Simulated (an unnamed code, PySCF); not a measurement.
The unnamed-code input:
Unnamed-code input:
```yaml
crystal:
  periodic: [false, false, false]
  atoms:
    - {symbol: Al, position_ang: [0.44995429, 0.59677202, -0.08863490]}
    - {symbol: Cl, position_ang: [2.38441460, -0.05748268, 0.40984578]}
    - {symbol: Cl, position_ang: [-0.93904492, -0.57811411, 1.26390162]}
    - {symbol: Cl, position_ang: [-1.91807668, 0.92714253, -0.65788456]}
    - {symbol: N, position_ang: [0.22167106, -1.18354875, -1.54703888]}
    - {symbol: H, position_ang: [-0.72345326, -1.33971007, -1.88885281]}
    - {symbol: H, position_ang: [0.52244395, -2.02105922, -1.05035149]}
    - {symbol: H, position_ang: [0.83592499, -1.06870318, -2.34893809]}
basis:
  gaussian:
    orbitals: STO-3G
magnetization: {spin_polarized: true, initial_magnetization: 2}
correlation: {method: ccsd_t, electrons: outside_noble_gas}
accuracy: high
```

Give the equivalent PySCF input.

One answer among several that fit: 
```python
from pyscf import gto, scf, cc

mol = gto.M(
    atom='''
Al    0.449954    0.596772   -0.088635
Cl    2.384415   -0.057483    0.409846
Cl   -0.939045   -0.578114    1.263902
Cl   -1.918077    0.927143   -0.657885
N     0.221671   -1.183549   -1.547039
H    -0.723453   -1.339710   -1.888853
H     0.522444   -2.021059   -1.050351
H     0.835925   -1.068703   -2.348938
''',
    basis='sto-3g',
    charge=0,
    spin=2,
    verbose=4,
)

mf = scf.UHF(mol)
mf.kernel()

mycc = cc.CCSD(mf, frozen=21)
mycc.kernel()
et = mycc.ccsd_t()
print('E(CCSD(T)) = %.10f' % (mycc.e_tot + et))
```

Both were run: the unnamed code gave -1658.449090 Eh and PySCF -1658.449090 Eh, 0.000 mEh apart.
